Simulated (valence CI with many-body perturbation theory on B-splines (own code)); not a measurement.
# Level structure of Fl¹⁰⁷⁺

Calculated by relativistic CI+MBPT: five valence electrons over a frozen Dirac-Fock core [He], a basis of 9 s, 9 p, 8 d, 6 f, 3 g, 1 h functions for each j, with the one-electron correlation potential Σ1, the two-electron term Σ2, the three-electron term Σ3, Breit, model QED; selected CI, second order for the rest, scaled by the run's own slope (own B-spline code, finite nucleus).

No measured spectrum was set against this ion. As an estimate, large intervals hold to a few tenths of a per cent, small ones and those within an open d or f shell to about a per cent. Among the levels kept, up to 2300 cm⁻¹ of a level comes from second order outside the variational space, and about a tenth of that is noise between levels of different J, which matters for small intervals. The start configuration was taken from a lighter ion of the sequence.

Levels 1 to 41 of 41, with energies above the lowest level, (2s^2 2p1/2^2 2p3/2) J=3/2. "Leading %" is the weight of the configuration and term that name the level; weights of strongly mixed levels are sums over their largest components and can fall short, so below about 35 % the name and the second component can differ from the true leading terms, or belong to a minority configuration. In the jj column 3d3/2^4 stands for four electrons in 3d with j = 3/2.

| No. | Configuration | Term | J | E (Ry) | Leading % | Second component | g | Leading jj |
| --- | --- | --- | --- | --- | --- | --- | --- | --- |
| 1 | 2s2 2p3 | 2P° | 3/2 | 0.0 | 50 | 28 % 2s2 2p3 2D° | 1.247 | 2s^2 2p1/2^2 2p3/2 (100 %) |
| 2 | 2s2 2p3 | 4S° | 3/2 | 906.2 | 56 | 44 % 2s2 2p3 2D° | 1.390 | 2s^2 2p1/2 2p3/2^2 (100 %) |
| 3 | 2s2 2p3 | 2D° | 5/2 | 906.9 | 100 |  | 1.099 | 2s^2 2p1/2 2p3/2^2 (100 %) |
| 4 | 2s2 2p3 | 2P° | 1/2 | 915.7 | 100 |  | 0.516 | 2s^2 2p1/2 2p3/2^2 (100 %) |
| 5 | 2s 2p4 | 4P | 5/2 | 950.2 | 67 | 33 % 2s 2p4 2D | 1.370 | 2s 2p1/2^2 2p3/2^2 (100 %) |
| 6 | 2s 2p4 | 2S | 1/2 | 965.7 | 66 | 23 % 2s 2p4 4P | 1.867 | 2s 2p1/2^2 2p3/2^2 (100 %) |
| 7 | 2s 2p4 | 2P | 3/2 | 966.0 | 55 | 34 % 2s 2p4 2D | 1.122 | 2s 2p1/2^2 2p3/2^2 (100 %) |
| 8 | 2s2 2p2 3s | 4P | 1/2 | 1434.1 | 45 | 33 % 2s2 2p2 3s 2S | 1.946 | 2s^2 2p1/2^2 3s (100 %) |
| 9 | 2s2 2p2 3p | 2P° | 1/2 | 1447.6 | 48 | 37 % 2s2 2p2 3p 4D° | 0.605 | 2s^2 2p1/2^2 3p1/2 (100 %) |
| 10 | 2s2 2p2 3p | 2P° | 3/2 | 1715.3 | 37 | 19 % 2s2 2p2 3p 4D° | 1.295 | 2s^2 2p1/2^2 3p3/2 (100 %) |
| 11 | 2s2 2p2 3d | 2D | 3/2 | 1726.1 | 44 | 31 % 2s2 2p2 3d 4F | 0.759 | 2s^2 2p1/2^2 3d3/2 (100 %) |
| 12 | 2s2 2p2 3d | 2D | 5/2 | 1778.3 | 38 | 17 % 2s2 2p2 3d 4D | 1.165 | 2s^2 2p1/2^2 3d5/2 (100 %) |
| 13 | 2s2 2p3 | 2P° | 3/2 | 1828.7 | 50 | 28 % 2s2 2p3 2D° | 1.242 | 2s^2 2p3/2^3 (99 %) |
| 14 | 2s 2p4 | 4P | 3/2 | 1863.6 | 88 | 8 % 2s 2p4 2D | 1.552 | 2s 2p1/2 2p3/2^3 (100 %) |
| 15 | 2s 2p4 | 2D | 5/2 | 1866.0 | 67 | 33 % 2s 2p4 4P | 1.219 | 2s 2p1/2 2p3/2^3 (100 %) |
| 16 | 2s 2p4 | 2D | 3/2 | 1877.6 | 59 | 41 % 2s 2p4 2P | 0.921 | 2s 2p1/2 2p3/2^3 (100 %) |
| 17 | 2s 2p4 | 2P | 1/2 | 1878.0 | 66 | 34 % 2s 2p4 4P | 1.289 | 2s 2p1/2 2p3/2^3 (100 %) |
| 18 | 2p5 | 2P° | 3/2 | 1927.2 | 99 |  | 1.245 | 2p1/2^2 2p3/2^3 (99 %) |
| 19 | 2s2 2p2 4s | 4P | 1/2 | 2211.5 | 45 | 33 % 2s2 2p2 4s 2S | 1.972 | 2s^2 2p1/2^2 4s (100 %) |
| 20 | 2s2 2p2 4p | 2P° | 1/2 | 2216.5 | 48 | 37 % 2s2 2p2 4p 4D° | 0.633 | 2s^2 2p1/2^2 4p1/2 (100 %) |
| 21 | 2s2 2p2 4p | 2P° | 3/2 | 2326.4 | 37 | 19 % 2s2 2p2 4p 4D° | 1.312 | 2s^2 2p1/2^2 4p3/2 (100 %) |
| 22 | 2s2 2p2 4d | 2D | 3/2 | 2330.7 | 44 | 31 % 2s2 2p2 4d 4F | 0.777 | 2s^2 2p1/2^2 4d3/2 (100 %) |
| 23 | 2s2 2p2 3s | 4P | 3/2 | 2344.7 | 88 | 9 % 2s2 2p2 3s 2P | 1.608 | 2s^2 2p1/2 2p3/2 3s (100 %) |
| 24 | 2s2 2p2 3s | 2D | 5/2 | 2345.2 | 66 | 34 % 2s2 2p2 3s 4P | 1.239 | 2s^2 2p1/2 2p3/2 3s (100 %) |
| 25 | 2s2 2p2 3s | 2P | 1/2 | 2346.1 | 67 | 33 % 2s2 2p2 3s 4P | 1.252 | 2s^2 2p1/2 2p3/2 3s (100 %) |
| 26 | 2s2 2p2 3s | 2D | 3/2 | 2346.6 | 64 | 36 % 2s2 2p2 3s 2P | 0.877 | 2s^2 2p1/2 2p3/2 3s (100 %) |
| 27 | 2s2 2p2 4d | 2D | 5/2 | 2353.1 | 38 | 17 % 2s2 2p2 4d 4D | 1.180 | 2s^2 2p1/2^2 4d5/2 (100 %) |
| 28 | 2s2 2p2 4f | 2F° | 5/2 | 2354.5 | 42 | 28 % 2s2 2p2 4f 4G° | 0.838 | 2s^2 2p1/2^2 4f5/2 (98 %) |
| 29 | 2s2 2p2 3p | 4P° | 1/2 | 2357.3 | 50 | 28 % 2s2 2p2 3p 4D° | 1.696 | 2s^2 2p1/2 2p3/2 3p1/2 (100 %) |
| 30 | 2s2 2p2 3p | 4D° | 3/2 | 2357.4 | 52 | 24 % 2s2 2p2 3p 2D° | 1.063 | 2s^2 2p1/2 2p3/2 3p1/2 (100 %) |
| 31 | 2s2 2p2 3p | 2F° | 5/2 | 2357.6 | 51 | 29 % 2s2 2p2 3p 2D° | 0.971 | 2s^2 2p1/2 2p3/2 3p1/2 (98 %) |
| 32 | 2s2 2p2 4f | 2F° | 7/2 | 2364.6 | 39 | 17 % 2s2 2p2 4f 2G° | 1.123 | 2s^2 2p1/2^2 4f7/2 (100 %) |
| 33 | 2s2 2p2 3p | 2P° | 3/2 | 2367.1 | 43 | 22 % 2s2 2p2 3p 2D° | 1.244 | 2s^2 2p1/2 2p3/2 3p1/2 (98 %) |
| 34 | 2s 2p3 3s | 4P° | 5/2 | 2383.8 | 50 | 23 % 2s 2p3 3s 6S° | 1.511 | 2s 2p1/2^2 2p3/2 3s (100 %) |
| 35 | 2s 2p3 3s | 2P° | 3/2 | 2388.7 | 35 | 21 % 2s 2p3 3s 4S° | 1.343 | 2s 2p1/2^2 2p3/2 3s (99 %) |
| 36 | 2s 2p3 3s | 2P° | 1/2 | 2397.8 | 44 | 28 % 2s 2p3 3s 4D° | 0.800 | 2s 2p1/2^2 2p3/2 3s (100 %) |
| 37 | 2s 2p3 3p | 2D | 5/2 | 2397.9 | 28 | 19 % 2s 2p3 3p 4D | 1.244 | 2s 2p1/2^2 2p3/2 3p1/2 (100 %) |
| 38 | 2s 2p3 3p | 4P | 3/2 | 2398.7 | 30 | 18 % 2s 2p3 3p 6P | 1.566 | 2s 2p1/2^2 2p3/2 3p1/2 (100 %) |
| 39 | 2s 2p3 3s | 2P° | 3/2 | 2400.0 | 41 | 20 % 2s 2p3 3s 4S° | 1.324 | 2s 2p1/2^2 2p3/2 3s (99 %) |
| 40 | 2s 2p3 3p | 2P | 1/2 | 2410.8 | 37 | 19 % 2s 2p3 3p 4P | 1.244 | 2s 2p1/2^2 2p3/2 3p1/2 (100 %) |
| 41 | 2s 2p3 3p | 2D | 3/2 | 2410.9 | 37 | 20 % 2s 2p3 3p 4F | 0.923 | 2s 2p1/2^2 2p3/2 3p1/2 (100 %) |

The ionisation energy to 2s2 2p2 3P_0 of the next ion comes out as 42190 eV. All 41 levels together are meant to be complete up to 2451.9 Ry.

Timing: the run behind this took 15 s of wall time on one thread of Arm Neoverse V2. The host was shared with other jobs, which can slow a run.
